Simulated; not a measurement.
Am LXIII, 33 electrons, occupied as [Ar] 3d10 4s2 4p3. All-electron calculation, Dirac Kohn-Sham, PBE, spin-unpolarised, spherical densities, point nucleus; open shells are shared between the two j in proportion to 2j + 1. Program: a radial shooting solver on a logarithmic mesh with Libxc functionals.

Spin-orbit splittings of the eigenvalues, e(l+1/2) - e(l-1/2), with zeta = 2 splitting/(2l+1) and mean radii in bohr:

2p: occ. 6; splitting (eV) 4515; zeta (eV) 3010; <r> j=l-1/2 0.04324; <r> j=l+1/2 0.05385
3p: occ. 6; splitting (eV) 1091; zeta (eV) 727.6; <r> j=l-1/2 0.1291; <r> j=l+1/2 0.1469
3d: occ. 10; splitting (eV) 220.8; zeta (eV) 88.33; <r> j=l-1/2 0.1261; <r> j=l+1/2 0.1313
4p: occ. 3; splitting (eV) 378.8; zeta (eV) 252.5; <r> j=l-1/2 0.2684; <r> j=l+1/2 0.2937
4d: occ. 0; splitting (eV) 77.93; zeta (eV) 31.17; <r> j=l-1/2 0.2791; <r> j=l+1/2 0.2858

Timing: the run behind this took 0.12 s (wall time) on one thread (processor not recorded).
